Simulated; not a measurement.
The numbers below are computed, except where a source is named.
Q: Orbital eigenvalues (eV) of the rutherfordium ion Rf10+, [Rn] 5f8, of relativity; Dirac values are averaged over j with weights 2j + 1. Spin-unpolarised spherical Kohn-Sham, PBE, point nucleus unless stated (finite: rms radius 5.9532 fm), a radial shooting solver on a logarithmic mesh with Libxc functionals. A level marked "c x" has the speed of light scaled by that factor and shares open shells by 2j + 1; other Dirac levels either fill j = l - 1/2 first or share by 2j + 1.

shell       non-rel.
4s           -1809.0
4p           -1650.0
4d           -1351.8
4f           -933.85
5s           -542.53
5p           -475.23
5d           -353.98
5f           -202.27
6s           -195.50
6p           -171.50
6d (empty)   -131.15
7s (empty)   -98.792

Give the values at the level "Dirac, c x 1.25".

A: 
shell       Dirac, c x 1.25  change of magnitude (%)
4s                  -2123.2                   +17.37
4p                  -1770.9                    +7.33
4d                  -1344.7                    -0.52
4f                  -893.63                    -4.31
5s                  -629.10                   +15.96
5p                  -504.89                    +6.24
5d                  -348.85                    -1.45
5f                  -191.79                    -5.18
6s                  -216.27                   +10.63
6p                  -177.52                    +3.51
6d (empty)          -129.31                    -1.41
7s (empty)          -105.83                    +7.12

Timing: of two timed runs behind this, the shorter took 0.14 s of wall time and the longer 0.21 s, on one thread (processor not recorded).
